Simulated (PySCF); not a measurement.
# Correlation energy of Fm⁸³⁺ (fermium, charge +83)

[Ne] 3s2 3p5, 2P determinant. All numbers are calculated (PySCF 2.14, the non-relativistic Hamiltonian (point nucleus), in an even-tempered Gaussian basis (16 s from 31 bohr⁻², ratio 2.5; 10 p from 40 bohr⁻², ratio 2.5; 4 d from 160 bohr⁻², ratio 2.7; 4 f from 240 bohr⁻², ratio 2.7)). Frozen: 1s2; 15 electrons correlated; the 17 highest virtual orbitals of each spin left out.

| level | correlation energy (mhartree) |
| --- | --- |
| CCSD | -610.29 |
| (T) | -0.49 |
| CCSD(T) | -610.78 |

Diagnostics: T1 = 0.00023, D1 = 0.0011, largest double amplitude 0.015.

A non-relativistic calculation at this Z misses sizeable relativistic shifts. Spin-orbit coupling, absent here, splits the open shell strongly.

Cost of the coupled-cluster step: roughly 27 core-seconds, for 15 correlated electrons.

Iterations:

```
CC2 = 0
CCSD nocc = (np.int64(8), np.int64(7)), nmo = (76, 76)
frozen orbitals [[0, 77, 78, 79, 80, 81, 82, 83, 84, 85, 86, 87, 88, 89, 90, 91, 92, 93], [0, 77, 78, 79, 80, 81, 82, 83, 84, 85, 86, 87, 88, 89, 90, 91, 92, 93]]
max_cycle = 100
direct = 0
conv_tol = 1e-08
conv_tol_normt = 1e-06
diis_space = 8
diis_start_cycle = 0
Init t2, MP2 energy = -0.598339612609429
Init E_corr(UCCSD) = -0.598339612609587
cycle = 1  E_corr(UCCSD) = -0.608653961079308  dE = -0.0103143485  norm(t1,t2) = 0.00414433
cycle = 2  E_corr(UCCSD) = -0.610062012099  dE = -0.00140805102  norm(t1,t2) = 0.00064908
cycle = 3  E_corr(UCCSD) = -0.610294852455903  dE = -0.000232840357  norm(t1,t2) = 0.000111469
cycle = 4  E_corr(UCCSD) = -0.610291574461165  dE = 3.27799474e-06  norm(t1,t2) = 3.60064e-06
cycle = 5  E_corr(UCCSD) = -0.610291608594861  dE = -3.41336956e-08  norm(t1,t2) = 1.89384e-07
cycle = 6  E_corr(UCCSD) = -0.610291610588706  dE = -1.99384576e-09  norm(t1,t2) = 4.49987e-09
UCCSD converged
E(UCCSD) = -22278.92298284347  E_corr = -0.6102916105887064
UCCSD(T) correction = -0.000485944716318526
```

At this charge a non-relativistic calculation is a model, useful for the Z dependence of the correlation energy.
